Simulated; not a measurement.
Reactions of F2IIn (`[F][In]([F])[I]`).

Calculated with an electronic-structure code (gas phase, PBE0-D4/def2-TZVP geometries, no zero-point term in ΔE). CCSD(T)/CBS adds triple-zeta CCSD(T) − MP2 to the extrapolated MP2 energy (def2 sets, frozen cores). This one scheme is used for every species. Elements past krypton have def2 core potentials. For Ga, I, In, Se outer-core shells are correlated without core-valence functions, which leaves a few kJ/mol of doubt a bond. Scalar relativity is left out up to krypton. One conformer a species, not always the lowest. Close contacts that the SMILES don't draw, and that count in the energies: Ga···S 2.62 Å in `S[CH2][GaH2]`; S···Ga 2.77 Å in `[F][GaH][CH2]S`.

**Question.** Order these by ΔE at CCSD(T)/CBS, lowest first. (An estimate is asked.)
A. `[F][In]([F])[I]` + CH₄ → `[CH3][In]([F])[I]` + H–F
B. `[F][In]([F])[I]` + H₂Se → `[F][In]([F])[SeH]` + HI
C. `[F][In]([F])[I]` + `S[CH2][GaH2]` → `[F][InH][I]` + `[F][GaH][CH2]S`

**Answer.** C (-12.3 kcal/mol), B (+6.6 kcal/mol), A (+11.4 kcal/mol).

Largest T1 diagnostic: 0.015, for `[F][In]([F])[SeH]`.

Wall-clock times of runs on species here: PBE0-D4/def2-TZVP vibrational analysis (10 runs), 1.2 s to 1.7 min each. They ran on 2 to 4 threads of various AMD EPYC, Arm Neoverse and Intel Xeon processors (where recorded). Some shared hosts; development build.
